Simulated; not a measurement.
Valence configurations of Ac+ (all share [Rn]). Method: scalar-relativistic Kohn-Sham, PBEsol, spin-polarised, spherical densities, point nucleus; open shells are filled with parallel spins first (spin-orbit coupling, left out, can overturn this in heavy ions); computed with a radial shooting solver on a logarithmic mesh with Libxc functionals. Energies are relative to 7s2; eigenvalues in eV for spin up.

valence,E (eV),moment (Bohr magnetons),e(5f),e(6d),e(7p),e(7s)
7s2,0.000,0,-,-,-,-9.316
6d1 7s1,0.557,2,-,-7.904,-,-9.183
5f0.5 7s1.5,1.428,1,-5.257,-,-,-8.950
6d2,1.866,2,-,-7.171,-,-
5f1 7s1,3.124,2,-4.076,-,-,-8.639
7s1 7p1,3.224,2,-,-,-6.555,-10.435
5f1 7s0.5 7p0.5,4.852,2,-4.583,-,-5.517,-8.942
5f2,8.036,2,-2.769,-,-,-

NIST lists [Rn] 7s2 as the ground configuration; this level of theory agrees among the configurations tried. The energies are those of spherical high-spin densities, not of single terms.

Timing: 8 timed runs behind this took 0.37 to 0.54 s of wall time each (median 0.41 s), on one thread (processor not recorded).
